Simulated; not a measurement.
Reactions of FH₄NSeSi (`N[SiH](F)[SeH]`).

Gas-phase electronic energies from the program, PBE0-D4/def2-TZVP geometries. CCSD(T)/CBS adds triple-zeta CCSD(T) − MP2 to the extrapolated MP2 energy (def2 sets, frozen cores). This one scheme is used for every species. For Ge, Se outer-core shells are correlated without core-valence functions, which leaves a few kJ/mol of doubt a bond. Scalar relativity is left out up to krypton. Each species was taken in one conformer, which may not be the lowest. Close contacts that the SMILES don't draw, and that count in the energies: Se···Al 2.72 Å in `[OH][AlH][CH2][SeH]`.

(1) Order these by ΔE at CCSD(T)/CBS, lowest first. (Estimate.)
A. `N[SiH](F)[SeH]` + `C=CF` → `C=C(F)[SeH]` + `N[SiH2]F`
B. `N[SiH](F)[SeH]` + `N[SiH](N)O` → `N[Si@H](O)N[Si@@H](N)F` + H₂Se
C. `N[SiH](F)[SeH]` + PH₃ → `P[SeH]` + `N[SiH2]F`
D. `N[SiH](F)[SeH]` + CH₃OH → `CO[SiH](F)[SeH]` + NH₃
E. `N[SiH](F)[SeH]` + `[NH2][GeH2][OH]` → `[NH2][GeH2][O][SiH](N)F` + H₂Se
F. `N[SiH](F)[SeH]` + `C[O][GeH]([F])[Cl]` → `C[O][Ge]([F])([Cl])[SeH]` + `N[SiH2]F`
G. `N[SiH](F)[SeH]` + `[CH3][AlH][OH]` → `[OH][AlH][CH2][SeH]` + `N[SiH2]F`

Largest T1 diagnostic: 0.013, for PH₃.

Results:

(1) E (-0.85 eV), D (-0.47 eV), B (-0.26 eV), F (-0.02 eV), C (+0.49 eV), G (+1.02 eV), A (+1.13 eV).

Wall-clock times of runs on species here: PBE0-D4/def2-TZVP vibrational analysis (15 runs), 4.5 s to 2.7 min each. They ran on 2 to 4 threads of various AMD EPYC, Arm Neoverse and Intel Xeon processors (where recorded). Some shared hosts; development build.
